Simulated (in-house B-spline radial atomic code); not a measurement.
Levels of two electrons outside the [Xe] 4f14 core along the 70-electron series, above the ground level 5d2 J2; labels give the leading configuration and J, and a prime marks the next level of the same label. Computed with a B-spline radial code for spherical atoms: configuration interaction with many-body perturbation theory for the core, Breit and QED.

```json
{"ion": "Au9+", "Z": "79", "first ionisation energy (eV)": "150.4", "excitation of 5d2 J4 (eV)": "3.6429", "core correlation Breit and QED part of 5d2 J4 (eV)": "0.076137", "excitation of 5d2 J2' (eV)": "3.662", "core correlation Breit and QED part of 5d2 J2' (eV)": "0.077981", "excitation of 5d2 J0' (eV)": "10.205", "core correlation Breit and QED part of 5d2 J0' (eV)": "0.47262", "excitation of 5d2 J1 (eV)": "4.0627", "core correlation Breit and QED part of 5d2 J1 (eV)": "0.028227"}
{"ion": "Hg10+", "Z": "80", "first ionisation energy (eV)": "?", "excitation of 5d2 J4 (eV)": "?", "core correlation Breit and QED part of 5d2 J4 (eV)": "?", "excitation of 5d2 J2' (eV)": "?", "core correlation Breit and QED part of 5d2 J2' (eV)": "?", "excitation of 5d2 J0' (eV)": "?", "core correlation Breit and QED part of 5d2 J0' (eV)": "?", "excitation of 5d2 J1 (eV)": "?", "core correlation Breit and QED part of 5d2 J1 (eV)": "?"}
{"ion": "Tl11+", "Z": "81", "first ionisation energy (eV)": "?", "excitation of 5d2 J4 (eV)": "?", "core correlation Breit and QED part of 5d2 J4 (eV)": "?", "excitation of 5d2 J2' (eV)": "?", "core correlation Breit and QED part of 5d2 J2' (eV)": "?", "excitation of 5d2 J0' (eV)": "?", "core correlation Breit and QED part of 5d2 J0' (eV)": "?", "excitation of 5d2 J1 (eV)": "?", "core correlation Breit and QED part of 5d2 J1 (eV)": "?"}
{"ion": "Pb12+", "Z": "82", "first ionisation energy (eV)": "225.9", "excitation of 5d2 J4 (eV)": "5.2731", "core correlation Breit and QED part of 5d2 J4 (eV)": "0.016766", "excitation of 5d2 J2' (eV)": "5.0825", "core correlation Breit and QED part of 5d2 J2' (eV)": "0.056296", "excitation of 5d2 J0' (eV)": "13.42", "core correlation Breit and QED part of 5d2 J0' (eV)": "0.44016", "excitation of 5d2 J1 (eV)": "5.5548", "core correlation Breit and QED part of 5d2 J1 (eV)": "0.0057515"}
{"ion": "Bi13+", "Z": "83", "first ionisation energy (eV)": "?", "excitation of 5d2 J4 (eV)": "?", "core correlation Breit and QED part of 5d2 J4 (eV)": "?", "excitation of 5d2 J2' (eV)": "?", "core correlation Breit and QED part of 5d2 J2' (eV)": "?", "excitation of 5d2 J0' (eV)": "?", "core correlation Breit and QED part of 5d2 J0' (eV)": "?", "excitation of 5d2 J1 (eV)": "?", "core correlation Breit and QED part of 5d2 J1 (eV)": "?"}
{"ion": "Po14+", "Z": "84", "first ionisation energy (eV)": "282.5", "excitation of 5d2 J4 (eV)": "6.5058", "core correlation Breit and QED part of 5d2 J4 (eV)": "-0.019963", "excitation of 5d2 J2' (eV)": "6.1911", "core correlation Breit and QED part of 5d2 J2' (eV)": "0.042956", "excitation of 5d2 J0' (eV)": "15.867", "core correlation Breit and QED part of 5d2 J0' (eV)": "0.41961", "excitation of 5d2 J1 (eV)": "6.711", "core correlation Breit and QED part of 5d2 J1 (eV)": "-0.0083866"}
{"ion": "At15+", "Z": "85", "first ionisation energy (eV)": "312.7", "excitation of 5d2 J4 (eV)": "7.1714", "core correlation Breit and QED part of 5d2 J4 (eV)": "-0.037169", "excitation of 5d2 J2' (eV)": "6.7991", "core correlation Breit and QED part of 5d2 J2' (eV)": "0.036413", "excitation of 5d2 J0' (eV)": "17.193", "core correlation Breit and QED part of 5d2 J0' (eV)": "0.4094", "excitation of 5d2 J1 (eV)": "7.3426", "core correlation Breit and QED part of 5d2 J1 (eV)": "-0.015328"}
{"ion": "Rn16+", "Z": "86", "first ionisation energy (eV)": "344.1", "excitation of 5d2 J4 (eV)": "7.8723", "core correlation Breit and QED part of 5d2 J4 (eV)": "-0.053636", "excitation of 5d2 J2' (eV)": "7.4451", "core correlation Breit and QED part of 5d2 J2' (eV)": "0.029894", "excitation of 5d2 J0' (eV)": "18.594", "core correlation Breit and QED part of 5d2 J0' (eV)": "0.39905", "excitation of 5d2 J1 (eV)": "8.0122", "core correlation Breit and QED part of 5d2 J1 (eV)": "-0.02222"}
{"ion": "Fr17+", "Z": "87", "first ionisation energy (eV)": "376.8", "excitation of 5d2 J4 (eV)": "8.6106", "core correlation Breit and QED part of 5d2 J4 (eV)": "-0.069421", "excitation of 5d2 J2' (eV)": "8.1309", "core correlation Breit and QED part of 5d2 J2' (eV)": "0.023365", "excitation of 5d2 J0' (eV)": "20.072", "core correlation Breit and QED part of 5d2 J0' (eV)": "0.38856", "excitation of 5d2 J1 (eV)": "8.7212", "core correlation Breit and QED part of 5d2 J1 (eV)": "-0.029086"}
{"ion": "Ra18+", "Z": "88", "first ionisation energy (eV)": "410.6", "excitation of 5d2 J4 (eV)": "9.3882", "core correlation Breit and QED part of 5d2 J4 (eV)": "-0.084611", "excitation of 5d2 J2' (eV)": "8.8579", "core correlation Breit and QED part of 5d2 J2' (eV)": "0.016789", "excitation of 5d2 J0' (eV)": "21.631", "core correlation Breit and QED part of 5d2 J0' (eV)": "0.37787", "excitation of 5d2 J1 (eV)": "9.4716", "core correlation Breit and QED part of 5d2 J1 (eV)": "-0.035957"}
{"ion": "Ac19+", "Z": "89", "first ionisation energy (eV)": "445.7", "excitation of 5d2 J4 (eV)": "10.207", "core correlation Breit and QED part of 5d2 J4 (eV)": "-0.099265", "excitation of 5d2 J2' (eV)": "9.628", "core correlation Breit and QED part of 5d2 J2' (eV)": "0.010161", "excitation of 5d2 J0' (eV)": "23.275", "core correlation Breit and QED part of 5d2 J0' (eV)": "0.36698", "excitation of 5d2 J1 (eV)": "10.265", "core correlation Breit and QED part of 5d2 J1 (eV)": "-0.042829"}
{"ion": "Th20+", "Z": "90", "first ionisation energy (eV)": "482.0", "excitation of 5d2 J4 (eV)": "11.068", "core correlation Breit and QED part of 5d2 J4 (eV)": "-0.11347", "excitation of 5d2 J2' (eV)": "10.443", "core correlation Breit and QED part of 5d2 J2' (eV)": "0.003444", "excitation of 5d2 J0' (eV)": "25.007", "core correlation Breit and QED part of 5d2 J0' (eV)": "0.35587", "excitation of 5d2 J1 (eV)": "11.103", "core correlation Breit and QED part of 5d2 J1 (eV)": "-0.049738"}
```

Fill in the row of Hg10+.

first ionisation energy (eV): 174.3; excitation of 5d2 J4 (eV): 4.1594; core correlation Breit and QED part of 5d2 J4 (eV): 0.056092; excitation of 5d2 J2' (eV): 4.1056; core correlation Breit and QED part of 5d2 J2' (eV): 0.070398; excitation of 5d2 J0' (eV): 11.222; core correlation Breit and QED part of 5d2 J0' (eV): 0.46136; excitation of 5d2 J1 (eV): 4.5302; core correlation Breit and QED part of 5d2 J1 (eV): 0.020491.

Fill in the row of Tl11+.

first ionisation energy (eV): 199.4; excitation of 5d2 J4 (eV): 4.7023; core correlation Breit and QED part of 5d2 J4 (eV): 0.036188; excitation of 5d2 J2' (eV): 4.5785; core correlation Breit and QED part of 5d2 J2' (eV): 0.063211; excitation of 5d2 J0' (eV): 12.292; core correlation Breit and QED part of 5d2 J0' (eV): 0.45061; excitation of 5d2 J1 (eV): 5.0269; core correlation Breit and QED part of 5d2 J1 (eV): 0.013023.

Fill in the row of Bi13+.

first ionisation energy (eV): 253.6; excitation of 5d2 J4 (eV): 5.8736; core correlation Breit and QED part of 5d2 J4 (eV): -0.0019844; excitation of 5d2 J2' (eV): 5.6194; core correlation Breit and QED part of 5d2 J2' (eV): 0.049569; excitation of 5d2 J0' (eV): 14.611; core correlation Breit and QED part of 5d2 J0' (eV): 0.42985; excitation of 5d2 J1 (eV): 6.1156; core correlation Breit and QED part of 5d2 J1 (eV): -0.0013687.

Run times: 12 timed runs behind this took 54 s to 3.8 min of wall time each (median 2.4 min), on one thread (processor not recorded).
